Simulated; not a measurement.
Reaction (redistribution): `OC([SiH3])[SiH3]` + `[OH][In]([OH])[OH]` → `O[SiH2]C(O)[SiH3]` + `[OH][InH][OH]`

Computed with an electronic-structure code on PBE0-D4/def2-TZVP structures; ΔE is electronic, products minus reactants. CBS: MP2 limit from def2 TZ/QZ plus the TZ coupled-cluster correction, frozen cores. Functionals use def2-TZVPP. Elements past krypton have def2 core potentials. For In outer-core shells are correlated without core-valence functions, which leaves a few kJ/mol of doubt a bond. Each species was taken in one conformer, which may not be the lowest.

`OC([SiH3])[SiH3]`:

```xyz
12

O    -0.037   -1.576    0.840
C    -0.078   -0.167    0.586
Si   -1.634    0.173   -0.427
Si    1.497    0.420   -0.280
H     0.763   -1.780    1.333
H    -0.186    0.404    1.523
H    -1.566   -0.542   -1.727
H    -1.707    1.638   -0.677
H    -2.845   -0.262    0.315
H     2.661   -0.104    0.491
H     1.561    1.906   -0.311
H     1.571   -0.112   -1.665
```

`[OH][In]([OH])[OH]`:

Cartesian coordinates in Å:
```
O 0.698 -0.235 -1.830
In 0.000 0.000 0.000
O 1.160 -0.366 1.553
O -1.858 0.602 0.278
H 1.612 -0.531 -1.834
H 0.707 -0.215 2.387
H -2.320 0.746 -0.552
```

`O[SiH2]C(O)[SiH3]`:

Z-matrix (Å, degrees):
```
Si
C 1 1.885
O 1 1.645 2 109.4
H 1 1.483 2 110.0 3 -117.7
H 1 1.488 2 108.6 3 121.9
Si 2 1.888 1 114.6 3 -174.1
O 2 1.439 1 104.5 3 -51.7
H 2 1.102 1 106.9 3 65.8
H 3 0.960 1 114.6 2 44.8
H 6 1.492 2 107.9 1 170.3
H 6 1.485 2 111.1 1 51.6
H 6 1.487 2 110.5 1 -70.4
H 7 0.961 2 109.2 1 -179.3
```

`[OH][InH][OH]`:

```xyz
6

O     0.856    0.846   -0.954
In   -0.397    0.172    0.432
O    -0.306   -1.798    0.363
H     0.902    1.802   -1.018
H    -1.369    1.069    1.487
H     0.314   -2.091   -0.311
```

```csv
species,r2SCAN energy (Eh)
`OC([SiH3])[SiH3]`,-697.04568
`[OH][In]([OH])[OH]`,-417.72902
`O[SiH2]C(O)[SiH3]`,-772.32775
`[OH][InH][OH]`,-342.47878
```

(1) Work out ΔE.

Largest T1 diagnostic among the species: 0.017.

Results:

(1) ΔE = (-772.32775) + (-342.47878) − (-697.04568) − (-417.72902) = -0.03183 Eh = -83.6 kJ/mol. CCSD(T)/CBS gives -77.3 kJ/mol.

In def2-TZVPP, CCSD(T) changes the Hartree–Fock value by +11.1 kJ/mol (the triples alone add +3.1 kJ/mol) and MP2 changes it by +11.4 kJ/mol. From PBE to PBE0 (25 % exact exchange), in def2-TZVPP and without D4, ΔE moves by −8.1 kJ/mol.

Wall-clock times of runs on species here (6 to 13 atoms): PBE0-D4/def2-TZVPP single point (4 runs), 2.2 to 4.1 s each on 2 to 4 threads; PBE0-D4/def2-TZVP relaxation (4 runs), 22 to 75 s each on 2 to 4 threads; CCSD(T)/def2-TZVPP single point (4 runs), 5.5 s to 4.7 min each on 2 to 4 threads, plus one NVIDIA H100 GPU for one of the runs; PBE0-D4/def2-TZVP vibrational analysis (3 runs), 99 s to 4.6 min each on 2 to 4 threads. They ran on Arm Neoverse V1 or Intel Xeon Platinum 8488C (where recorded). Some hosts and some GPUs were shared with other jobs. The program was a development build.
